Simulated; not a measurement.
Someone meant to run CAM-B3LYP/def2-SVP on technetium atom (Tc), sextet (core potentials on Tc).

The input:
Input:
```yaml
crystal:
  periodic: [false, false, false]
  atoms:
    - {symbol: Tc, position_ang: [0.00000000, 0.00000000, 0.00000000]}
basis:
  gaussian:
    orbitals: def2-SVP
hamiltonian:
  xc: cam_b3lyp
magnetization: {spin_polarized: true, initial_magnetization: 5}
scf:
  occupations: {method: fixed}
```

The log (banner, timings and long lists left out):

```
Error: invalid value for `basis.gaussian`: such a run doesn't read scf.occupations; remove what it names
```

Q: Diagnose this run.

A: A plane-wave key was typed in a Gaussian-basis run. The program stops before any SCF cycle: `Error: invalid value for 'basis.gaussian': such a run doesn't read scf.occupations; remove what it names`. Mend: drop it.
```diff
 magnetization: {spin_polarized: true, initial_magnetization: 5}
-scf:
-  occupations: {method: fixed}
```
The mended run converges to -80.63596 Eh.
